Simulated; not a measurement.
A made-up structure of CHBFSi, doublet:

C1  (-0.392, 0.426, -0.224)
Si2  (1.144, 1.234, 0.527)
B3  (0.284, -0.482, 0.172)
F4  (0.334, -1.567, 0.253)
H5  (-1.371, 0.389, -0.728)
(Å)

It is relaxed with PBE-D4/def2-SVP and then PBE0-D4/def2-TZVP. Atoms count as bonded within 1.22 times the sum of their covalent radii (H–H: 0.88 Å). The end point is not checked to be a true minimum.

**Question.** Does its bonding change? (A judgement: the text doesn't fix the answer.)

**Answer.** Computed: No: no bond forms or breaks.

Where it ends: The first stage lowers the energy by 4.50 eV in 9 steps. It ends as CHBFSi ([F][B]1[CH][Si]1):
```
5
angstrom
C -0.4290 0.5559 -0.2505
Si 0.9971 1.2935 0.4480
B 0.3295 -0.6067 0.2013
F 0.4901 -1.8911 0.3508
H -1.3877 0.6483 -0.7496
```

Labels in which every atom is bracketed show which atoms are joined, not bond orders.

For scale, one of the runs: PBE0-D4/def2-TZVP relaxation, 136 basis functions, launched by `dft run in.yaml --threads 2 --pin off --events-out ev --progress --plain --max-ram 4352MiB`. The run took about 23 s on 2 CPU threads of an Arm Neoverse V2 (shared host).
